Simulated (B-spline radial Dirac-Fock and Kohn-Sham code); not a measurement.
**Scattering functions of Ni²⁺**

System: the Ni²⁺ ion, [Ar] 3d7 4p1 (an excited configuration).

Method: relativistic Hartree-Fock (Dirac-Fock) wave functions, averaged over the configuration. Computed with a radial B-spline solver. f₀ is the Fourier transform of the spherical electron density, S the Waller-Hartree incoherent function, and s = sin θ/λ.

```tsv
s (Å⁻¹)	f₀	S
0	26.000	0.000
0.05	25.614	0.521
0.1	24.595	1.672
0.15	23.223	2.923
0.2	21.711	4.182
0.25	20.151	5.465
0.3	18.586	6.733
0.35	17.053	7.944
0.4	15.589	9.083
0.45	14.229	10.147
0.5	12.995	11.137
0.6	10.941	12.904
0.7	9.412	14.401
0.8	8.312	15.651
0.9	7.525	16.688
1	6.947	17.549
1.1	6.497	18.277
1.2	6.120	18.905
1.4	5.454	19.957
1.6	4.823	20.826
1.8	4.215	21.557
2	3.651	22.168
2.5	2.546	23.265
3	1.880	23.934
3.5	1.513	24.370
4	1.306	24.687
5	1.069	25.144
6	0.892	25.454
```

f₀ starts at the number of electrons, 26, and has fallen to half at s ≈ 0.50 Å⁻¹. The sum of ⟨r²⟩ over the electrons is 21.70 bohr².
